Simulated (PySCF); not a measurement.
NMR parameters of (CdSe)4 ring

(CdSe)4 ring, Cd4Se4.

Geometry (Å), atoms numbered from 1 in this order:
```xyz
8

Cd   -1.165   -0.282   -2.167
Se    0.416    1.382   -3.029
Cd    1.593    1.683   -0.898
Se    2.751    1.947    1.255
Cd    1.199    0.262    2.145
Se   -0.369   -1.418    3.003
Cd   -1.559   -1.705    0.878
Se   -2.728   -1.955   -1.271
```

GIAO calculations in PySCF on the PBE0-D3(BJ)/def2-SVP structure: isolated species, scalar relativity only through the core potential, equivalent atoms averaged; basis pcSseg-1 (def2-TZVP on Cd).

Task: Give the isotropic shieldings (ppm) with KT2, PBE0.

Result: 
```tsv
atoms	environment	KT2	PBE0
Se2/Se4/Se6/Se8	selenium bonded to 2 Cd	1974	2170
HOMO–LUMO gap (eV)	–	2.58	4.29
```

Task: And the chemical shifts, against references computed in the same way?

Result: 
| atoms | nucleus, reference | KT2 | PBE0 |
| --- | --- | --- | --- |
| Se2/Se4/Se6/Se8 | 77Se, Me2Se | -252 | -400 |

Task: Which part of the shielding of Se2/Se4/Se6/Se8 depends on the functional?

Result: Diamagnetic: KT2 3005, PBE0 3001 ppm; paramagnetic: KT2 -1031, PBE0 -831 ppm. The diamagnetic part, set mainly by inner electrons, hardly moves; the paramagnetic part goes with low-lying magnetically allowed excitations and carries the spread.

Cd is described by an effective core potential, so it has no shielding of its own here; spin–orbit effects on the atoms bonded to it, which can be large, are absent, and the values of these neighbours are rough. Relativistic effects, spin–orbit coupling among them, are left out; they matter for Se and for the light atoms bonded to it. The averaged Se atoms aren't alike in the static structure (σ from 1964 to 1983 ppm); the average presumes fast exchange among these sites.

Wall times with 8 atoms in the input: KT2/pcSseg-1 Cd:def2-TZVP NMR shielding, 3.3 min; PBE0/pcSseg-1 Cd:def2-TZVP NMR shielding, 3.9 min. They ran on one thread of Arm Neoverse V1. Each time covers all that its run computed. The hosts were shared with other jobs.
